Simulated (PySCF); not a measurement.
(OMe)3Zr-NH-SiH3, C3H13NO3SiZr (singlet state).
Structure used (PBE0-D3(BJ)/def2-SVP), in Å, numbered top down from 1:
```
atom  x, y, z in Å
Zr1    0.2487    0.1918   -0.1633
O2     1.4836    1.2514   -1.1977
C3     2.5203    1.8256   -1.9080
O4    -0.1354   -1.5154   -0.9698
C5    -0.4949   -2.7632   -1.4377
O6     0.9000   -0.0798    1.6318
C7     1.2326   -0.2531    2.9598
N8    -1.5151    1.2739   -0.0797
Si9   -3.0340    0.6828    0.5105
H10    2.2871    2.8746   -2.1646
H11    3.4581    1.8258   -1.3231
H12    2.7103    1.2841   -2.8525
H13   -1.5721   -2.9533   -1.2779
H14    0.0669   -3.5630   -0.9216
H15   -0.2948   -2.8565   -2.5204
H16    0.5548    0.3173    3.6212
H17    2.2638    0.0895    3.1622
H18    1.1695   -1.3168    3.2537
H19   -1.5248    2.2443   -0.3932
H20   -2.8016   -0.7298    0.9546
H21   -4.1210    0.6698   -0.5236
H22   -3.5661    1.4550    1.6823
```

The closed-shell ground state was solved at several levels (PySCF, density fitting, gas phase). Atoms past krypton carry effective core potentials; spin–orbit coupling is left out.

| level | basis functions | total energy (Eh) | HOMO (eV) | LUMO (eV) | gap (eV) | dipole (D) |
| --- | --- | --- | --- | --- | --- | --- |
| wB97X-D/def2-SVPD | 311 | -738.8438 | -8.93 | 1.35 | 10.28 | 1.63 |
| wB97X-D/pcSseg-1 (def2-TZVP on Zr) | 248 | -739.1711 | -8.84 | 1.63 | 10.47 | 1.70 |

(1) What might PBE0/pcSseg-1 (def2-TZVP on Zr) (248 basis functions) give for the same quantities?

(2) Over all these levels, which gives the widest orbital gap and which the narrowest?

(3) How far do the dipole and the HOMO energy spread over the levels?

Results:

(1) Total energy -738.6994 Eh, HOMO -6.99 eV, LUMO 0.00 eV, gap 6.99 eV, dipole 1.68 D.

(2) wB97X-D/pcSseg-1 (def2-TZVP on Zr) (range-separated hybrid) has the widest, 10.47 eV, and PBE0/pcSseg-1 (def2-TZVP on Zr) (global hybrid, 25 % exact exchange) the narrowest, 6.99 eV. The two share the basis. From the narrowest to the widest the HOMO moves by -1.85 eV and the LUMO by +1.63 eV.

(3) The dipole runs from 1.63 to 1.70 D (mean 1.67 D) and the HOMO from -8.93 to -6.99 eV.

wB97X-D is run here without its empirical dispersion term; that term would change no orbital, density or response property at a fixed geometry.

Wall times with 22 atoms in the input: wB97X-D/pcSseg-1 Zr:def2-TZVP NMR shielding, 3.7 min; PBE0/pcSseg-1 Zr:def2-TZVP NMR shielding, 4 min; TDDFT wB97X-D/def2-SVPD, 7.5 min. They ran on one thread of Intel Xeon at 2.5 GHz. The times give a sense of scale, and aren't a controlled comparison. The hosts were shared, so the times are rough.
